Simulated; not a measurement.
Species: Md87+. Configuration: [Ne] 3s2 3p2. Calculated with a radial shooting solver on a logarithmic mesh with Libxc functionals: scalar-relativistic Kohn-Sham, PBEsol, spin-polarised, spherical densities, finite nucleus; open shells are filled with parallel spins first (spin-orbit coupling, left out, can overturn this in heavy ions); Fermi nuclear charge, rms radius 5.89 fm (estimated from 0.836 A^(1/3) + 0.57 fm).

Radial electron density D(r) = 4 pi r^2 rho(r):

```
   r/bohr * D(r) (the largest magnitude, 177, reaches the edge; | marks zero)
0.0005514 |    *
0.0006167 |     *
0.0006843 |      *
0.0007593 |       *
0.0008493 |        *
0.0009424 |          *
 0.001046 |           *
  0.00117 |             *
 0.001298 |              *
  0.00144 |                *
 0.001598 |                  *
 0.001787 |                    *
 0.001983 |                       *
   0.0022 |                         *
 0.002461 |                            *
 0.002731 |                              *
  0.00303 |                                 *
 0.003389 |                                   *
 0.003761 |                                      *
 0.004173 |                                        *
 0.004668 |                                          *
 0.005179 |                                            *
 0.005747 |                                             *
 0.006428 |                                             *
 0.007132 |                                             *
 0.007914 |                                             *
 0.008852 |                                            *
 0.009822 |                                          *
   0.0109 |                                         *
  0.01219 |                                       *
  0.01353 |                                     *
  0.01501 |                                     *
  0.01665 |                                     *
  0.01863 |                                      *
  0.02067 |                                        *
  0.02293 |                                           *
  0.02565 |                                               *
  0.02846 |                                                  *
  0.03158 |                                                     *
  0.03533 |                                                      *
   0.0392 |                                                     *
  0.04349 |                                                  *
  0.04865 |                                            *
  0.05398 |                                     *
   0.0599 |                              *
    0.067 |                       *
  0.07434 |                   *
  0.08249 |                *
  0.09226 |               *
   0.1024 |              *
   0.1136 |             *
   0.1271 |            *
    0.141 |          *
   0.1564 |       *
   0.1736 |    *
   0.1942 |  *
   0.2154 |*
    0.239 |*
   0.2674 *
   0.2967 *
   0.3292 *
   0.3682 *
   0.4086 *
```

D(r) has 2 maxima, at r = 0.00685, 0.0356 bohr, and minima at 0.0159 bohr, inside which lie 1.89 electrons.

Time and hardware: the run behind this needed 0.1 s on one thread (processor not recorded).
